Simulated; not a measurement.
Reaction (ligand exchange at a Zn–N bond): `C[N](C)[ZnH]` + silanol → `[SiH3][O][ZnH]` + dimethylamine

Isolated molecules relaxed with PBE0-D4/def2-TZVP; ΔE leaves out vibrations. CCSD(T)/CBS adds triple-zeta CCSD(T) − MP2 to the extrapolated MP2 energy (def2 sets, frozen cores). DFT in def2-TZVPP. B3LYP here is the variant with VWN-RPA as its local correlation; programs differ in this. HSE06 is defined as in plane-wave codes. Scalar relativity is left out up to krypton.

```
             level  ΔE (kJ/mol)  difference from CCSD(T)/CBS
       LDA (SPW92)        -49.9                         17.5
         revPBE-D4        -54.7                         12.7
           PBE0-D4        -62.4                          5.0
          B3LYP-D4        -65.0                          2.4
           ωB97X-V        -68.1                         -0.7
           ωB97M-V        -66.0                          1.4
            B2PLYP        -67.8                         -0.4
          PBE-QIDH        -66.9                          0.5
           r2SCANh        -65.9                          1.5
             HSE06        -64.1                          3.3
             BHLYP        -75.9                         -8.5
  CCSD(T)/def2-SVP        -78.7                        -11.3
     HF/def2-TZVPP        -89.7                        -22.3
CCSD(T)/def2-TZVPP        -66.3                          1.1
      HF/CBS(def2)        -92.2                        -24.8
     MP2/CBS(def2)        -64.0                          3.4
       CCSD(T)/CBS        -67.4                            0
```

Largest T1 diagnostic among the species: 0.016.

From r2SCAN to r2SCAN0 (25 % exact exchange), in def2-TZVPP and without D4, ΔE moves by −4.0 kJ/mol. Leaving LDA and LC-ωPBE aside and taking each functional with its dispersion term where it has one, the values, not all of them listed here, spread over 19.1 kJ/mol, from BHLYP-D4 to revPBE-D4. LDA lies +8.1 kJ/mol from PBE without D4.

Wall-clock times of runs on species here (6 to 11 atoms): CCSD(T)/def2-SVP single point (2 runs), 0.4 to 1.4 s each on 2 threads; PBE-D4/def2-TZVPP single point (4 runs), 1.1 to 2.3 s each on 2 to 4 threads; LC-wPBE/def2-TZVPP single point (2 runs), 1.1 to 2.2 s each on 4 threads; wB97X-V/def2-TZVPP single point (4 runs), 2.9 to 7 s each on 2 to 4 threads; PBE0-D4/def2-TZVP relaxation (4 runs), 6 to 20 s each on 2 to 4 threads; PBE0-D4/def2-TZVP vibrational analysis (4 runs), 22 s to 2 min each on 2 to 4 threads. The processor was Arm Neoverse V2 (where recorded). Some hosts were shared with other jobs. The program was a development build.
